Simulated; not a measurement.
Energy profile

The step: C₂H₇N (CNC) + SiCl₂ → C₂H₇Cl₂NSi (CN(C)[SiH](Cl)Cl); bonds formed: Si1–H4; dative contacts that become bonds: Si1–N5; bonds broken: H4–N5 (atoms numbered as in the saddle structure below).

| atom | x (Å) | y (Å) | z (Å) |
| --- | --- | --- | --- |
| Si1 | -0.8166 | -1.5783 | -0.4248 |
| Cl2 | 0.8571 | -2.7486 | -0.8715 |
| Cl3 | -1.6657 | -1.1392 | -2.2685 |
| H4 | -1.3791 | -0.5720 | 0.7012 |
| N5 | -0.2194 | 0.0695 | 0.1465 |
| C6 | 0.7413 | -0.0213 | 1.2317 |
| C7 | -0.1391 | 1.3002 | -0.6170 |
| H8 | 1.7614 | -0.1127 | 0.8468 |
| H9 | 0.6776 | 0.8586 | 1.8776 |
| H10 | 0.5285 | -0.9156 | 1.8283 |
| H11 | -0.9473 | 1.3395 | -1.3457 |
| H12 | 0.8134 | 1.3579 | -1.1562 |
| H13 | -0.2119 | 2.1622 | 0.0514 |

Electronic energies by CCSD(T) at an estimated basis limit (MP2 extrapolated from triple and quadruple zeta, plus CCSD(T) − MP2 in triple zeta), on PBE0-D4/def2-TZVP structures; C₂H₇Cl₂NSi, closed shell; no counterpoise correction. Program: an electronic-structure code. Basis: def2-TZVPP and def2-QZVPP. Cores are frozen in the correlated methods. Extrapolation: Hartree–Fock as exp(−7.88 √X), correlation as X^−2.97.

Question: Give the profile in kJ/mol, counted from the separated reactants. (To be estimated.)

Answer: The calculation gives:
```
                                                                                                                                                    point  kJ/mol
separated: SiCl₂ (linked as [Cl][Si][Cl]; Si1, Cl2, Cl3; singlet) + C₂H₇N (linked as [CH3][NH][CH3]; H4, N5, C6, C7, H8, H9, H10, H11, H12, H13; singlet)     0.0
                                                                                                                                          start structure  -124.0
                                                                                                                                                   saddle    61.2
                                                                                                                                            end structure  -221.0
```

T1 diagnostic: at most 0.013. The restricted Hartree–Fock reference is unstable towards an unrestricted one at one or more of these structures.

Losses and insertions of silylenes and their heavier kin drive the gas-phase chemistry of silicon and germanium vapour deposition.

For scale, one of the runs: CCSD(T)/def2-TZVPP, 317 basis functions, launched by `dft run in.yaml --threads 2 --pin off --events-out ev --progress --plain --max-ram 20480MiB --backend cuda --devices 0, --max-vram 18GiB`. Time: 9 s of wall clock on 2 CPU threads of an AMD EPYC 7R13 and a share of one NVIDIA H100; the host was shared. Peak host memory: 0.85 GiB.
